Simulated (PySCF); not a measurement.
One ligand Y is varied and pulled off as a radical: Cd(OH)1–Y. All species are isolated molecules in the gas phase. One relaxed conformer stands for each flexible species; it need not be the lowest. Multiplicities are imposed; where one is given, others were not computed. Strings in code marks are SMILES.

Level of theory: PBE-D3(BJ)/def2-TZVP // TPSS-D3(BJ)/def2-SVP (PySCF). 

```
species                      coordination number  charge on the central atom (Mulliken) (e)  LUMO (eV)
---------------------------  -------------------  -----------------------------------------  ---------
ligand removed as a radical                    1                                       0.38          –
Y = Cl ([Cd(OH)(Cl)])                          2                                       0.76      -2.86
Y = OH                                         ?                                          ?      -2.43
Y = NH2 ([Cd(OH)(NH2)])                        2                                       0.71          ?
Y = CH3 ([Cd(OH)(CH3)])                        2                                       0.65      -1.43
Y = OCH3                                       2                                       0.75      -2.44
Y = N(CH3)2                                    ?                                          ?      -1.94
Y = SH ([Cd(OH)(SH)])                          2                                       0.66      -2.39
```

Q: Some entries are withheld; supply them.

A: 
- Y = OH, coordination number: 2
- Y = OH, charge on the central atom (Mulliken) (e): 0.77
- Y = NH2 ([Cd(OH)(NH2)]), LUMO (eV): -1.92
- Y = N(CH3)2, coordination number: 2
- Y = N(CH3)2, charge on the central atom (Mulliken) (e): 0.63
